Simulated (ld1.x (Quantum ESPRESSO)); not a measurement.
# Plane-wave convergence, TM potential for copper

copper, norm-conserving Troullier–Martins (Kleinman–Bylander form), made with ld1.x (Quantum ESPRESSO) 7.5 (PBE, scalar-relativistic). Core [Ne] 3s2, reference 3p6 3d9 4s0 4p0 (charge +2). Waves: 3p (bound): rc 1.10 bohr; 3d (bound): rc 1.30 bohr; 4s (bound, empty): rc 1.90 bohr. Local part: the s channel. Core correction: Bessel-smoothed model core, default radius (core density twice the valence density).

The pseudo-atom Hamiltonian at the reference potential is diagonalised in spherical Bessel functions j_l(qr) that vanish at 20 bohr, with q² up to the cutoff. All-electron valence levels (Ry): 3p -7.1749, 4p -1.1282, 3d -2.1776, 4s -1.6424.

**Question.** How do the lowest levels (Ry) of each channel move with the cutoff, and are there ghosts?

**Answer.**

```
cutoff (Ry)     p #1     p #2     p #3     d #1     s #1     f #1  Σ f·Δε (mRy)
          8  -1.7483  -0.6186  -0.3072  -0.6018  -1.6240  -0.2675       46741.6
         15  -2.8352  -0.8412  -0.3691  -0.6035  -1.6374  -0.2675       40205.2
         25  -4.9624  -0.9604  -0.3968  -0.6069  -1.6406  -0.2676       27411.8
         35  -6.2968  -0.9852  -0.4025  -0.6214  -1.6422  -0.2676       19274.3
         50  -6.9669  -0.9947  -0.4047  -0.7482  -1.6423  -0.2676       14112.4
         70  -7.1526  -0.9978  -0.4054  -1.4741  -1.6424  -0.2676        6465.6
        100  -7.1741  -0.9982  -0.4055  -2.0767  -1.6424  -0.2676         913.5
        140  -7.1744  -0.9982  -0.4055  -2.1753  -1.6424  -0.2676          23.7
        180  -7.1748  -0.9982  -0.4055  -2.1772  -1.6424  -0.2676           4.1
        260  -7.1749  -0.9982  -0.4055  -2.1775  -1.6424  -0.2676           1.1
        400  -7.1749  -0.9982  -0.4055  -2.1776  -1.6424  -0.2676           0.0
```

Result: no extra level below or beside the all-electron valence levels (p, d, s, f tested); 10 mRy is reached at 160 Ry and 1 mRy at 300 Ry.

Its largest configuration-test error is -648 meV.

The run behind this took 1.2 s of wall time on one thread (processor not recorded).
